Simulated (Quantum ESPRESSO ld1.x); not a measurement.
ld1.x (Quantum ESPRESSO 7.5) input

```
 &input
    atom='Rn',
    iswitch=1,
    rel=1,
    lsd=1,
    dft='PW',
    config='[Rn]',
    verbosity='high',
    prefix='ld1',
    max_out_wfc=37,
    file_charge='ld1.rho',
 /
```

Command: `OMP_NUM_THREADS=1 ld1.x < ld1.in > ld1.out`

Output:

```
     Program LD1 v.7.5 starts

     --------------------------- All-electron run ----------------------------

     scalar relativistic calculation

     atomic number is 86.00
     dft =PW   lsd =1 sic =0 latt =0  beta=0.20 tr2=1.0E-14
     Exchange-correlation= PW
                           (   1   4   0   0   0   0   0)
     mesh =2133 r(mesh) =  99.64887 a.u. xmin = -8.00 dx = 0.00800
     1 Ry =  13.60569312 eV, c = 137.03599908

     n l     nl                  e(Ry)          e(Ha)          e(eV)
     1 0     1S 1( 1.00)   -7245.300592371   -3622.650296186 -98577.3364436
     2 0     2S 1( 1.00)   -1319.429595629    -659.714797814 -17951.7541755
     2 1     2P 1( 3.00)   -1118.777260950    -559.388630475 -15221.7400855
     3 0     3S 1( 1.00)    -323.564517726    -161.782258863  -4402.3195337
     3 1     3P 1( 3.00)    -266.860354136    -133.430177068  -3630.8200851
     4 0     4S 1( 1.00)     -77.077200488     -38.538600244  -1048.6887366
     4 1     4P 1( 3.00)     -58.515677037     -29.257838519   -796.1463447
     3 2     3D 1( 5.00)    -212.571547458    -106.285773729  -2892.1832414
     5 0     5S 1( 1.00)     -14.835336320      -7.417668160   -201.8450333
     5 1     5P 1( 3.00)      -9.397375831      -4.698687915   -127.8578117
     4 2     4D 1( 5.00)     -38.157093840     -19.078546920   -519.1537093
     6 0     6S 1( 1.00)      -1.629654079      -0.814827039    -22.1725733
     5 2     5D 1( 5.00)      -3.409998278      -1.704999139    -46.3953901
     4 3     4F 1( 7.00)     -15.951173920      -7.975586960   -217.0267773
     6 1     6P 1( 3.00)      -0.579984785      -0.289992392     -7.8910950
     1 0     1S 2( 1.00)   -7245.300592371   -3622.650296186 -98577.3364436
     2 0     2S 2( 1.00)   -1319.429595629    -659.714797814 -17951.7541755
     2 1     2P 2( 3.00)   -1118.777260950    -559.388630475 -15221.7400855
     3 0     3S 2( 1.00)    -323.564517726    -161.782258863  -4402.3195337
     3 1     3P 2( 3.00)    -266.860354136    -133.430177068  -3630.8200851
     4 0     4S 2( 1.00)     -77.077200488     -38.538600244  -1048.6887366
     4 1     4P 2( 3.00)     -58.515677037     -29.257838519   -796.1463447
     3 2     3D 2( 5.00)    -212.571547458    -106.285773729  -2892.1832414
     5 0     5S 2( 1.00)     -14.835336320      -7.417668160   -201.8450333
     5 1     5P 2( 3.00)      -9.397375831      -4.698687915   -127.8578117
     4 2     4D 2( 5.00)     -38.157093840     -19.078546920   -519.1537093
     6 0     6S 2( 1.00)      -1.629654079      -0.814827039    -22.1725733
     5 2     5D 2( 5.00)      -3.409998278      -1.704999139    -46.3953901
     4 3     4F 2( 7.00)     -15.951173920      -7.975586960   -217.0267773
     6 1     6P 2( 3.00)      -0.579984785      -0.289992392     -7.8910950

     final scf error:  2.2E-16 reached in  28 iterations

     Etot =  -47088.728074 Ry,  -23544.364037 Ha, -640674.783730 eV
     Total magnetization:    0.00 Bohr mag.

     Ekin =   54028.942796 Ry,   27014.471398 Ha,  735101.215443 eV
     Encl = -118205.560561 Ry,  -59102.780280 Ha,-1608268.582424 eV
     Eh   =   17902.697690 Ry,    8951.348845 Ha,  243578.610848 eV
     Exc  =    -814.808000 Ry,    -407.404000 Ha,  -11086.027597 eV

     normalization and overlap integrals

     s(1S/1S) =  1.000000  <r> =   0.0150  <r2> =    0.0003  r(max) =   0.0091
     s(1S/2S) = -0.045815
     s(1S/3S) = -0.020082
     s(1S/4S) = -0.010088
     s(1S/5S) = -0.004844
     s(1S/6S) = -0.001926
     s(2S/2S) =  1.000000  <r> =   0.0633  <r2> =    0.0048  r(max) =   0.0536
     s(2S/3S) = -0.013078
     s(2S/4S) = -0.006251
     s(2S/5S) = -0.002968
     s(2S/6S) = -0.001177
     s(2P/2P) =  1.000000  <r> =   0.0580  <r2> =    0.0041  r(max) =   0.0449
     s(2P/3P) = -0.010040
     s(2P/4P) = -0.004561
     s(2P/5P) = -0.002043
     s(2P/6P) = -0.000664
     s(3S/3S) =  1.000000  <r> =   0.1632  <r2> =    0.0305  r(max) =   0.1504
     s(3S/4S) = -0.004607
     s(3S/5S) = -0.002106
     s(3S/6S) = -0.000830
     s(3P/3P) =  1.000000  <r> =   0.1660  <r2> =    0.0320  r(max) =   0.1516
     s(3P/4P) = -0.003825
     s(3P/5P) = -0.001650
     s(3P/6P) = -0.000533
     s(4S/4S) =  1.000000  <r> =   0.3568  <r2> =    0.1436  r(max) =   0.3374
     s(4S/5S) = -0.001514
     s(4S/6S) = -0.000583
     s(4P/4P) =  1.000000  <r> =   0.3819  <r2> =    0.1657  r(max) =   0.3569
     s(4P/5P) = -0.001209
     s(4P/6P) = -0.000383
     s(3D/3D) =  1.000000  <r> =   0.1506  <r2> =    0.0265  r(max) =   0.1241
     s(3D/4D) = -0.002808
     s(3D/5D) = -0.001020
     s(5S/5S) =  1.000000  <r> =   0.7681  <r2> =    0.6600  r(max) =   0.7216
     s(5S/6S) = -0.000367
     s(5P/5P) =  1.000000  <r> =   0.8704  <r2> =    0.8521  r(max) =   0.8006
     s(5P/6P) = -0.000233
     s(4D/4D) =  1.000000  <r> =   0.3990  <r2> =    0.1834  r(max) =   0.3626
     s(4D/5D) = -0.000827
     s(6S/6S) =  1.000000  <r> =   1.8576  <r2> =    3.8859  r(max) =   1.6449
     s(5D/5D) =  1.000000  <r> =   1.0773  <r2> =    1.3296  r(max) =   0.9321
     s(4F/4F) =  1.000000  <r> =   0.4072  <r2> =    0.1963  r(max) =   0.3191
     s(6P/6P) =  1.000000  <r> =   2.4760  <r2> =    7.0359  r(max) =   2.0578
     s(1S/1S) =  1.000000  <r> =   0.0150  <r2> =    0.0003  r(max) =   0.0091
     s(1S/2S) = -0.045815
     s(1S/3S) = -0.020082
     s(1S/4S) = -0.010088
     s(1S/5S) = -0.004844
     s(1S/6S) = -0.001926
     s(2S/2S) =  1.000000  <r> =   0.0633  <r2> =    0.0048  r(max) =   0.0536
     s(2S/3S) = -0.013078
     s(2S/4S) = -0.006251
     s(2S/5S) = -0.002968
     s(2S/6S) = -0.001177
     s(2P/2P) =  1.000000  <r> =   0.0580  <r2> =    0.0041  r(max) =   0.0449
     s(2P/3P) = -0.010040
     s(2P/4P) = -0.004561
     s(2P/5P) = -0.002043
     s(2P/6P) = -0.000664
     s(3S/3S) =  1.000000  <r> =   0.1632  <r2> =    0.0305  r(max) =   0.1504
     s(3S/4S) = -0.004607
     s(3S/5S) = -0.002106
     s(3S/6S) = -0.000830
     s(3P/3P) =  1.000000  <r> =   0.1660  <r2> =    0.0320  r(max) =   0.1516
     s(3P/4P) = -0.003825
     s(3P/5P) = -0.001650
     s(3P/6P) = -0.000533
     s(4S/4S) =  1.000000  <r> =   0.3568  <r2> =    0.1436  r(max) =   0.3374
     s(4S/5S) = -0.001514
     s(4S/6S) = -0.000583
     s(4P/4P) =  1.000000  <r> =   0.3819  <r2> =    0.1657  r(max) =   0.3569
     s(4P/5P) = -0.001209
     s(4P/6P) = -0.000383
     s(3D/3D) =  1.000000  <r> =   0.1506  <r2> =    0.0265  r(max) =   0.1241
     s(3D/4D) = -0.002808
     s(3D/5D) = -0.001020
     s(5S/5S) =  1.000000  <r> =   0.7681  <r2> =    0.6600  r(max) =   0.7216
     s(5S/6S) = -0.000367
     s(5P/5P) =  1.000000  <r> =   0.8704  <r2> =    0.8521  r(max) =   0.8006
     s(5P/6P) = -0.000233
     s(4D/4D) =  1.000000  <r> =   0.3990  <r2> =    0.1834  r(max) =   0.3626
     s(4D/5D) = -0.000827
     s(6S/6S) =  1.000000  <r> =   1.8576  <r2> =    3.8859  r(max) =   1.6449
     s(5D/5D) =  1.000000  <r> =   1.0773  <r2> =    1.3296  r(max) =   0.9321
     s(4F/4F) =  1.000000  <r> =   0.4072  <r2> =    0.1963  r(max) =   0.3191
     s(6P/6P) =  1.000000  <r> =   2.4760  <r2> =    7.0359  r(max) =   2.0578

     ------------------------ End of All-electron run ------------------------
```

Run on one thread of a shared host, so times are rough (Intel(R) Xeon(R) Processor @ 2.60GHz): 0.95 s of CPU time, 0.99 s wall, 28 iterations on 2133 mesh points.
